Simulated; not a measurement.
Re2+, configuration [Kr] 4d10 4f14 5s2 5p5.5 5d5 6d0.5 (fractional occupations, a model configuration).

All-electron calculation, scalar-relativistic Kohn-Sham, PBEsol, spin-polarised, spherical densities, finite nucleus; open shells are filled with parallel spins first (spin-orbit coupling, left out, can overturn this in heavy ions); Fermi nuclear charge, rms radius 5.3698 fm. Program: a radial shooting solver on a logarithmic mesh with Libxc functionals.

Energy parts (hartree):
total: -16682.7820
kinetic: 18426.9970
electron-nucleus: -41239.0381
Hartree: 6454.3331
exchange-correlation: -325.0741

Orbitals (lengths in bohr, moments of r in powers of bohr; r(max) is where P^2 peaks):
orbital  occ.  eigenvalue (hartree)      <r>   r(max)       <r^4>   <1/r>
1s up       1             -2632.427  0.01804  0.01125   5.464e-07   88.69
1s down     1             -2632.425  0.01804  0.01125   5.464e-07   88.69
2s up       1             -457.1077  0.07624  0.06455  0.00008176   20.75
2s down     1             -457.0963  0.07624  0.06455  0.00008176   20.75
2p up       3             -399.1717  0.06835  0.05303  0.00006456   18.75
2p down     3             -399.1617  0.06835  0.05303  0.00006456   18.75
3s up       1             -106.4220   0.1975   0.1820    0.002996   7.688
3s down     1             -106.4173   0.1975   0.1821    0.002996   7.688
3p up       3             -89.33091   0.1979   0.1804    0.003234   7.084
3p down     3             -89.32555   0.1979   0.1804    0.003234   7.084
3d up       5             -69.91530   0.1793   0.1468    0.002495   6.689
3d down     5             -69.90688   0.1793   0.1469    0.002495   6.689
4s up       1             -22.81924   0.4407   0.4127     0.06972   3.274
4s down     1             -22.80757   0.4407   0.4127     0.06969   3.273
4p up       3             -17.21032   0.4687   0.4331     0.09301   2.971
4p down     3             -17.19892   0.4687   0.4331     0.09285   2.971
4d up       5             -10.16575   0.5002   0.4433      0.1353   2.647
4d down     5             -10.15195   0.4998   0.4433      0.1344   2.648
4f up       7              -2.34768   0.5819   0.4167      0.4060   2.160
4f down     7              -2.32193   0.5763   0.4164      0.3785   2.172
5s up       1              -3.94710    1.036   0.9388       2.127   1.292
5s down     1              -3.84244    1.027   0.9332       2.053   1.307
5p up       3              -2.54439    1.203    1.061       4.050   1.093
5p down   2.5              -2.41321    1.191    1.052       3.921   1.107
5d up       5              -0.96591    1.700    1.388       19.17  0.7574
5d down     0              -0.81189    1.718    1.372       20.68  0.7554
6d up     0.5              -0.30016    5.096    4.691        1225  0.2477

The highest occupied level is 6d up at -8.168 eV. The configuration is held as typed, so some empty levels lie below it. The electron density at the nucleus is 1.647e+06 e/bohr^3 (large components only).

Run time: the calculation behind this needed 0.28 s on one thread (processor not recorded).
